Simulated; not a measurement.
Abridged output of a molecular run:

```
Functional definition: HF
2134 factors; integrals over basis functions are off by at most 1.1e-3 eV
mean field evaluation 1: about -13561.2959 eV, gradient 5.8e1 eV
mean field evaluation 2: about -13561.6282 eV, gradient 5.8e1 eV
mean field evaluation 4: about -13568.2954 eV, gradient 4.9e0 eV
mean field evaluation 8: about -13568.3834 eV, gradient 4.1e-1 eV
mean field -13568.38430003 eV, -498.6289260450 hartree, gradient 6.7e-6 eV, S^2 0.000000; 0 other end points of the search recorded, 0 dependent functions left out
9 core orbitals not correlated: weight in the atoms' cores, before any rotation towards them, 1.000 or more for the frozen orbitals, at most 0.000 for the correlated occupied ones
reference -13568.38430003 eV, -498.6289260450 hartree; 24, 24 occupied and 298, 298 virtual orbitals, 2134 factors
second order -37.35981160 eV of doubles, -0.00000000 eV of singles
cycle   1  -37.07884945 eV  change    2.8e-1 eV  update   1.4e-1
cycle   2  -37.98137104 eV  change   -9.0e-1 eV  update   4.2e-2
cycle   3  -38.20030708 eV  change   -2.2e-1 eV  update   2.3e-2
cycle   4  -38.18286965 eV  change    1.7e-2 eV  update   5.9e-3
cycle   5  -38.17881045 eV  change    4.1e-3 eV  update   2.9e-3
cycle   6  -38.18064533 eV  change   -1.8e-3 eV  update   1.0e-3
cycle   7  -38.18036882 eV  change    2.8e-4 eV  update   4.4e-4
cycle   8  -38.18015853 eV  change    2.1e-4 eV  update   1.3e-4
cycle   9  -38.18022301 eV  change   -6.4e-5 eV  update   5.3e-5
cycle  10  -38.18024489 eV  change   -2.2e-5 eV  update   2.0e-5
perturbative correction -1.39378888 eV, -0.0512207967 hartree
Total energy: -13607.95833381 eV, -500.0832449619 hartree
```

Its atoms:

```xyz
15

C     2.0762   -0.8375    1.4260
O     1.5526    0.4293    1.0995
Sn   -0.2909    0.6095    0.4805
N    -0.4952    2.3390   -0.5112
O    -0.4057   -0.8453   -0.8238
C    -1.5765   -1.0276   -1.5806
H     1.9677   -1.5568    0.6065
H     1.6038   -1.2637    2.3217
H     3.1427   -0.7177    1.6376
H    -1.4531    0.4313    1.7173
H    -0.7606    3.1245    0.0677
H     0.3284    2.5982   -1.0388
H    -1.8405   -0.1374   -2.1659
H    -2.4420   -1.2939   -0.9570
H    -1.4070   -1.8521   -2.2794
```

Task: Which basis set was used?
A. def2-QZVPP
B. cc-pV(D+d)Z
C. cc-pV(Q+d)Z
D. def2-TZVPP

Result: D. It gives 331 functions.

Task: Write the keys of the input that set method, charge and spin (a neutral closed shell needs none for the last two).

Result: 
```yaml
correlation: {method: ccsd_t}
```

Wall-clock time of a run on this molecule (15 atoms): CCSD(T)/def2-TZVPP single point, 24 s. It ran on one NVIDIA H100 GPU, with 2 threads of AMD EPYC 7R13. The host and GPU were shared, so the time is rough. The program was a development build.
